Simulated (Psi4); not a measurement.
C₄H₈F₂O, singlet, at a GFN2-xTB geometry. Base run: CCSD/STO-3G in Psi4.

The Psi4 input:
```
memory 2 GB

molecule {
0 1
  C    -1.54204960   -0.93473434    0.52410020
  C    -0.11411667   -0.59876787    0.07531697
  C     0.92198488   -1.38954941    0.87139683
  O     0.07645497   -0.91002507   -1.28356055
  C     0.11780909    0.91166575    0.29940671
  F     1.36543109    1.28729565   -0.05726073
  F    -0.72704893    1.63159555   -0.48874382
  H    -2.26456510   -0.32101481   -0.01078203
  H    -1.65907304   -0.76707386    1.59114369
  H    -1.74364323   -1.97977076    0.30508873
  H     0.82295662   -1.19129134    1.93460792
  H     0.77461743   -2.44870136    0.68401125
  H     1.92065482   -1.11654579    0.54182801
  H    -0.46283029   -0.32077630   -1.82564475
  H    -0.04696243    1.22366931    1.34094830
}

set basis sto-3g

energy('ccsd')
print_variables()
```

Each row names what was changed in the base input (with any setting that the change needs).

```
change            ΔE vs base (mEh)  MP2 correlation (Eh)  basis functions                outcome
----------------  ----------------  --------------------  ---------------  ---------------------
base                         0.000              -0.26685               43              converged
method = mp2                80.066              -0.26678               43              converged
method = scs-mp2            55.688              -0.26685               43              converged
method = omp2               77.330              -0.26678               43              converged
puream = off                 0.000              -0.26685               43              converged
method = mp4                     -                     -               43  stopped with an error
puream = on                  0.000              -0.26685               43              converged
method = ccsd(t)            -4.578              -0.26685               43              converged
method = mp3                24.011              -0.26678               43              converged
method = cisd                    -                     -               43  stopped with an error
```

- method = mp4: ended with `Fatal Error: ndocc must be less than nvirt`
- method = cisd: ended with `Fatal Error: ndocc must be less than nvirt`
